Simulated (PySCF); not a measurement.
Computed with PBE-D3(BJ)/def2-TZVP // B3LYP-D3(BJ)/def2-TZVP (PySCF). Isolated molecules, 0 K electronic values unless said otherwise. One relaxed conformer stands for a flexible species; it need not be the lowest. Excitations are Tamm–Dancoff values on a coarser integration grid. The basis has no diffuse functions, so Rydberg states are missing or too high.

Reference species (SMILES): `C=NBC` (neutral, multiplicity 1).

The LUMO comes out as -1.85 eV. The T1 excitation (TDA) is 4.08 eV, the S1 oscillator strength is 0.000 and the S1–T1 gap (TDA) comes out as 0.56 eV.

Changed species: `N[C@@H]1BC1`.

Question: Predict the effect on the LUMO, T1 excitation (TDA), S1 oscillator strength and S1–T1 gap (TDA).

Answer: the LUMO falls by 0.39 eV, to -2.24 eV; the T1 excitation (TDA) falls by 1.33 eV, to 2.75 eV; the S1 oscillator strength stays essentially unchanged; the S1–T1 gap (TDA) decreases by 0.09 eV, to 0.47 eV.
